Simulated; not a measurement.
Results at the PBE0-D4/def2-TZVP geometry: LUMO energy (PBE0/def2-TZVPP) -0.70 eV; HOMO–LUMO gap (B3LYP/def2-TZVPP) 7.02 eV; LUMO energy (PBE/def2-TZVPP) -1.48 eV.

(1) Which molecule gave them?
A. `O=C=[N][SnH3]`
B. `C[N](C)[SnH2][OH]`
C. `[F][SnH]([Cl])[O]C(F)(F)F`
D. `[OH][SnH2][Cl]`

Answers

(1) A. The others give `C[N](C)[SnH2][OH]`: -0.17, 5.54, -1.00; `[F][SnH]([Cl])[O]C(F)(F)F`: -2.30, 7.09, -3.26; `[OH][SnH2][Cl]`: -0.86, 7.29, -1.80.

B3LYP here is the variant with VWN-RPA as its local correlation; programs differ in this.

Wall times of runs on species here: PBE0-D4/def2-TZVP vibrational analysis (2 runs), 49 to 67 s each. They ran on 2 to 4 threads of Arm Neoverse V2 (where recorded). Some shared hosts; development build.
